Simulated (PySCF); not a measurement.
# Calculated NMR parameters of CC(=O)N[Si]1(C#N)[SiH2]C[SiH2]1

- Formula: C4H10N2OSi3
- SMILES: CC(=O)N[Si]1(C#N)[SiH2]C[SiH2]1
- InChI: InChI=1S/C4H10N2OSi3/c1-4(7)6-10(2-5)8-3-9-10/h3,8-9H2,1H3,(H,6,7)
- Point group of the computed structure: C1
- Degrees of unsaturation: 4
- Carbon signals: 4
- Proton signals: 6

Molfile (atoms numbered from 1):
```
C4H10N2OSi3
     RDKit          3D

 20 20  0  0  0  0  0  0  0  0999 V2000
    3.1898   -0.0130   -0.4703 C   0  0  0  0  0  0  0  0  0  0  0  0
    1.7078   -0.0161   -0.2018 C   0  0  0  0  0  0  0  0  0  0  0  0
    0.9126    0.6986   -0.7960 O   0  0  0  0  0  0  0  0  0  0  0  0
    1.2426   -0.8366    0.7503 N   0  0  0  0  0  0  0  0  0  0  0  0
   -0.5225   -0.7097    0.9612 Si  0  0  0  0  0  4  0  0  0  0  0  0
   -0.6649   -2.0149    2.2965 C   0  0  0  0  0  0  0  0  0  0  0  0
   -0.8343   -2.8008    3.1159 N   0  0  0  0  0  0  0  0  0  0  0  0
   -1.3697    1.4799    1.1364 Si  0  0  0  0  0  4  0  0  0  0  0  0
   -2.2444    1.1544   -0.5543 C   0  0  0  0  0  0  0  0  0  0  0  0
   -1.7872   -0.6631   -1.0245 Si  0  0  0  0  0  4  0  0  0  0  0  0
    3.6955    0.5197    0.3343 H   0  0  0  0  0  0  0  0  0  0  0  0
    3.5771   -1.0287   -0.5121 H   0  0  0  0  0  0  0  0  0  0  0  0
    3.3905    0.4963   -1.4086 H   0  0  0  0  0  0  0  0  0  0  0  0
    1.8836   -1.4283    1.2551 H   0  0  0  0  0  0  0  0  0  0  0  0
   -2.3516    1.7030    2.2106 H   0  0  0  0  0  0  0  0  0  0  0  0
   -0.4795    2.6433    1.1452 H   0  0  0  0  0  0  0  0  0  0  0  0
   -1.8814    1.8471   -1.3110 H   0  0  0  0  0  0  0  0  0  0  0  0
   -3.3206    1.3154   -0.5055 H   0  0  0  0  0  0  0  0  0  0  0  0
   -2.9840   -1.5213   -1.0333 H   0  0  0  0  0  0  0  0  0  0  0  0
   -1.1645   -0.8146   -2.3404 H   0  0  0  0  0  0  0  0  0  0  0  0
  1  2  1  0
  2  3  2  0
  2  4  1  0
  4  5  1  0
  5  6  1  0
  6  7  3  0
  5  8  1  0
  8  9  1  0
  9 10  1  0
 10  5  1  0
  1 11  1  0
  1 12  1  0
  1 13  1  0
  4 14  1  0
  8 15  1  0
  8 16  1  0
  9 17  1  0
  9 18  1  0
 10 19  1  0
 10 20  1  0
M  END
```

[PySCF 2.14: geometry: GFN2-xTB; PBE0/pcSseg-1 with gauge-including orbitals; non-relativistic Hamiltonian; in vacuum; fast rotation and ring inversion assumed for equivalent nuclei; one computed conformer]

δ = σ(ref) − σ, references computed at the same level: ¹H (σref 31.72) and ¹³C (σref 186.93) and ²⁹Si (σref 349.16) against TMS; ¹⁵N (σref 267.73) vs NH3; H2O for ¹⁷O (σref 336.08).

```tsv
carbon	δC, type	δH (multiplicity)	HMBC from (2–3 bonds)	span of the C tensor (ppm)
C1	23.8, CH3	2.16 (s)	–	53
C2	181.1, C	–	H11/H12/H13	171
C6	125.8, C	–	H16/H20, H15/H19	345
C9	-11.4, CH2	H17 1.03 (m); H18 0.50 (m)	H16/H20, H15/H19	17
```

Other nuclei:
| atoms | nucleus | environment | δ (ppm) | σ (ppm) |
| --- | --- | --- | --- | --- |
| H16/H20 | ¹H | hydrogen on a silicon bonded to C, Si, in a 4-membered ring | 4.99 | 26.73 |
| H15/H19 | ¹H | hydrogen on a silicon bonded to C, Si, in a 4-membered ring | 4.84 | 26.88 |
| H14 | ¹H | hydrogen on an amide-type nitrogen | 4.77 | 26.94 |
| Si5 | ²⁹Si | silicon bonded to C, N, 2 Si, in a 4-membered ring | -31.0 | 380.2 |
| Si8/Si10 | ²⁹Si | silicon bonded to C, Si, 2 H, in a 4-membered ring | -34.4 | 383.5 |
| N7 | ¹⁵N | nitrile nitrogen | 369.9 | -102.2 |
| N4 | ¹⁵N | amide-type nitrogen | 133.7 | 134.0 |
| O3 | ¹⁷O | amide-type carbonyl oxygen | 455.6 | -119.6 |

Carbon types of the structure: 2 × C, 1 × CH2, 1 × CH3, leaving 5 H on heteroatoms. δC 181.1: amide carbonyl carbon; it is a carbonyl in resonance with an O or N lone pair, the region of acids, esters and amides. δC 125.8: nitrile carbon; this is the usual window of a C≡N carbon, which has no attached hydrogen. δC 23.8: methyl carbon α to a carbonyl; α to the electron-withdrawing carbonyl group. δC -11.4: sp3 CH2 bonded to 2 Si; an electropositive neighbour leaves it electron-rich and shielded. δH 2.16: hydrogen on a methyl carbon α to a carbonyl; α to C=O.

OH/NH shifts are gas-phase values; hydrogen bonding in solution moves them, usually downfield. Shifts are as computed. Against solution values, carbons near 30 ppm lie about +3 ppm off and those near 130 ppm about +5 ppm. Of 1211 compounds with measured shifts, 218 miss one by over three times the rms of a fit or turn the order of signals round; such compounds aren't used in these exercises. Hydrogen bonding in solution shields acid and N–H amide carbonyl oxygens by tens of ppm. Hydrogen bonding in solution deshields acid and N–H amide carbonyl carbons by as much as 10 ppm beyond these values. Unscaled 17O shifts of doubly bonded oxygen tend to come out too high, by tens of ppm or more. Experimental scales use liquid or dissolved standards, which lie at an offset from isolated NH3 (liquid NH3: subtract about 20 ppm) and H2O (liquid H2O: subtract about 36 ppm). Unscaled 15N shifts of sp2 nitrogen come out 20 to 40 ppm too high even then. Multiplicities follow the n + 1 count of equivalent neighbours, as no J values were calculated; m marks all less simple cases, F and P coupling included.

Time and hardware: the PBE0/pcSseg-1 NMR shielding run behind this (20 atoms in its input) took 63 s (wall time) on one thread of Arm Neoverse V2, with a peak memory of 1.1 GiB. The host was shared with other jobs.
